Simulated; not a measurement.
Reactions of C₂H₈GeO₂Si (`O[SiH](O)C=[CH][GeH3]`).

Computed with an electronic-structure code on PBE0-D4/def2-TZVP structures; ΔE is electronic, products minus reactants. CCSD(T)/CBS adds triple-zeta CCSD(T) − MP2 to the extrapolated MP2 energy (def2 sets, frozen cores). This one scheme is used for every species. Double bonds are as drawn, so ΔE can hold a change between cis and trans. DFT in def2-TZVPP. B3LYP here is the variant with VWN-RPA as its local correlation; programs differ in this. For Br, Ge, Se outer-core shells are correlated without core-valence functions, which leaves a few kJ/mol of doubt a bond. Scalar relativity is left out up to krypton. One conformer a species, not always the lowest.

```tsv
reaction	B3LYP-D4 (kcal/mol)	MP2/CBS(def2) (kcal/mol)
`O[SiH](O)/C=[CH]\[GeH3]` + `[OH][AlH2]` → `O[SiH](O)[O][AlH2]` + `C=[CH][GeH3]`	-32.9	-33.5
`O[SiH](O)/C=[CH]\[GeH3]` + H₂ → `C=[CH][GeH3]` + `O[SiH2]O`	-3.4	-2.9
`O[SiH](O)/C=[CH]\[GeH3]` + `O[SiH](O)F` → `O[SiH](O)O[SiH](O)F` + `C=[CH][GeH3]`	-32.8	-32.9
`O[SiH](O)/C=[CH]\[GeH3]` + H₂Se → `[GeH3][SeH]` + `C=C[SiH](O)O`	-18.2	-18.5
`O[SiH](O)/C=[CH]\[GeH3]` → `C=C[SiH](O)[GeH2][OH]`	14.3	16.3
`O[SiH](O)/C=[CH]\[GeH3]` → `[GeH2]` + `C=C[SiH](O)O`	31.9	39.8
`O[SiH](O)/C=[CH]\[GeH3]` + `F[SiH](F)S` → `F[SiH](F)[S][GeH3]` + `C=C[SiH](O)O`	-17.8	-18.3
`O[SiH](O)/C=[CH]\[GeH3]` + `N[SiH](Cl)Cl` → `O[SiH](O)N[SiH](Cl)Cl` + `C=[CH][GeH3]`	-18.5	-19.5
`O[SiH](O)/C=[CH]\[GeH3]` + HBr → `[GeH3]/[CH]=C\Br` + `O[SiH2]O`	12.1	10.3
`O[SiH](O)/C=[CH]\[GeH3]` → `C=[CH][GeH3]` + `O[Si]O`	30.3	34.9
```

(1) Give the CCSD(T)/CBS values in the same order. (Estimate.)

Largest T1 diagnostic: 0.015, for `O[Si]O`.

## Answers

(1) The calculation gave: -33.6, -3.9, -33.1, -17.9, 15.5, 35.9, -17.5, -19.3, 11.6, 31.8 kcal/mol.

Wall times of runs on species here (2 to 14 atoms): PBE0-D4/def2-TZVPP single point (20 runs), 0.05 to 14 s each on 2 to 4 threads, plus one NVIDIA H100 GPU for 4 of the runs; PBE0-D4/def2-TZVP vibrational analysis (13 runs), 0.15 s to 2.1 min each on 2 to 4 threads. They ran on various AMD EPYC, Arm Neoverse and Intel Xeon processors (where recorded). Some hosts and some GPUs were shared, so the times are rough. The program was a development build.
